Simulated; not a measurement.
Molecule: NO2, net charge 0, doublet state. 
Geometry from a B3LYP-D3(BJ)/def2-TZVP optimisation:
```
N
O 1 1.1906
O 1 1.1906 2 134.41
```
Charge 0, spin multiplicity 2.

Basis-set convergence of Hartree-Fock and CCSD(T) correlation energies (hartree) with the program. Correlated levels leave the core frozen unless marked. UHF or UKS for open shells. No spin-orbit coupling. Non-relativistic.

In all three basis sets the T1 diagnostic is 0.024 and the UHF reference has ⟨S²⟩ = 0.77.

```
basis    functions       E(HF)  E(corr, CCSD(T))
-------  ---------  ----------  ----------------
cc-pVDZ         42  -204.04908          -0.55459
cc-pVTZ         90  -204.11090          -0.68914
cc-pVQZ        165  -204.12679          -0.73573
```

Extrapolating the two largest sets (X = 3 and 4) as X^-3: E(corr) = (64·(-0.73573) - 27·(-0.68914))/37 = -0.7697 Eh, an estimate of the basis-set limit. The largest set recovers 95.6 % of it, the smallest 72.0 %.
